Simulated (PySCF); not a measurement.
Computed data sheet: `C[C@H](F)C([SiH3])[SiH3]`

Compound: C₃H₁₁FSi₂.
SMILES with atom numbers: `[CH3:1][C@H:2]([F:3])[CH:4]([SiH3:5])[SiH3:6]` (hydrogens: H7, H8, H9 on C1; H10 on C2; H11 on C4; H12, H13, H14 on Si5; H15, H16, H17 on Si6)

Cartesian coordinates in Å at the PBE0-D3(BJ)/def2-SVP level; atoms count from 1:
```xyz
17
C3H11FSi2 angstrom
C      1.2036   -1.3095   -0.5334
C      0.3520   -1.0560    0.6902
F     -0.6365   -2.0341    0.7349
C     -0.3222    0.3118    0.7448
Si    -1.8477    0.4297   -0.3840
Si     0.8480    1.7726    0.4715
H      2.0848   -0.6498   -0.5453
H      1.5588   -2.3496   -0.5259
H      0.6325   -1.1443   -1.4588
H      0.9656   -1.1974    1.5981
H     -0.7248    0.4565    1.7650
H     -2.2335    1.8719   -0.4949
H     -1.5388   -0.0706   -1.7567
H     -3.0074   -0.3244    0.1718
H      1.1678    1.9492   -0.9783
H      0.1991    3.0179    0.9775
H      2.1315    1.5557    1.2118
```

Structural features include: C–F bond, Si–H bond and C–Si bond.

**PBE0-D3(BJ)/def2-SVP geometry optimisation, gas phase (PySCF)**

- Point group: C1
- Rotational constants A, B, C: 2.387, 1.804, 1.236 GHz

From B3LYP/def2-SVPD ground state, ΔSCF and vertical TDDFT (core frozen in the response) (PySCF):

- Dipole moment: 1.48 D
- HOMO energy: -8.49 eV
- LUMO energy: -0.01 eV
- HOMO–LUMO gap: 8.48 eV
- Lowest singlet excitation: 7.58 eV (164 nm, f = 0.005)
- Strongest line among the 10 lowest singlet transitions: S4 at 8.09 eV (153 nm, f = 0.127)
- Lowest triplet excitation (Tamm–Dancoff): 7.29 eV
- Static isotropic polarisability: 93.4 au
- Vertical ionisation energy: 10.46 eV
- Electronic spatial extent ⟨r²⟩ about the centre of nuclear charge: 1056 bohr²

From CAM-B3LYP/pcSseg-1 ground state and GIAO shieldings, non-relativistic (PySCF):

- 13C chemical shifts (computed TMS as zero) by class: 91.4 (C2), 20.3 (C1), 8.5 (C4) ppm
- 1H chemical shifts (computed TMS as zero) by class: 4.86 (H10), 3.88 (H12/H13/H14), 3.71 (H15/H16/H17), 1.31 (H7/H8/H9), 0.97 (H11) ppm
- Isotropic shieldings of nuclei other than C and H, by class: 357 (F3), 412 (Si6), 417 (Si5) ppm

delta-SCF UKS SCAN, pcX-2 on the ionised atom, pcseg-1 elsewhere, spin-free X2C; 2p3/2 from a spin–orbit splitting computed afterwards within the 2p shell (PySCF):

* Core binding energies: Si2p3/2 106.7 (Si5), Si2p3/2 106.8 (Si6), C1s 290.1 (C4), C1s 290.9 (C1), C1s 293.1 (C2), F1s 692.0 (F3), Si1s 1846.4 (Si5), Si1s 1846.6 (Si6) eV

Monoisotopic mass from the formula: 122.0383 u.

The polarisability is 13.84 Å³ as a volume (1 au = 0.148185 Å³), or 1.42 au for each of the 66 electrons. The largest Löwdin shares of the HOMO are 0.29 on C4, 0.19 on Si5, 0.10 on Si6 and 0.08 on C2. The principal polarisabilities are 82.9, 96.2 and 101.0 au; their mean is the isotropic value. The rotational constants make it an asymmetric top with κ = (2B − A − C)/(A − C) = -0.01, midway between the prolate (−1) and oblate (+1) limits. A dipole of 1.48 D is allowed in C1, and pure rotational transitions are dipole-allowed. With B = h/(8π²I), that is 505.379 GHz u Å² over I, the principal moments of inertia are 211.8, 280.1 and 408.8 u Å² (most abundant isotopes); the inertial defect Ic − Ia − Ib is -83.1 u Å² (zero for a rigid planar frame, negative otherwise). No computed singlet falls in the visible range (750 to 380 nm, 1.65 to 3.26 eV); S1 lies 4.32 eV above its blue end. The ΔSCF ionisation energy exceeds −ε(HOMO) by 1.97 eV with B3LYP.

One conformer (not necessarily the lowest) at the PBE0-D3(BJ)/def2-SVP geometry, without solvent or vibrations. NMR classes are plain means over equivalent atoms (diastereotopic ones count apart unless rotation or inversion swaps them), as if these changed places fast; in this geometry the members of some classes differ.

For the NMR shielding job (CAM-B3LYP/pcSseg-1), on Arm Neoverse V1, one thread, on a shared host, this took 29 s of wall time.
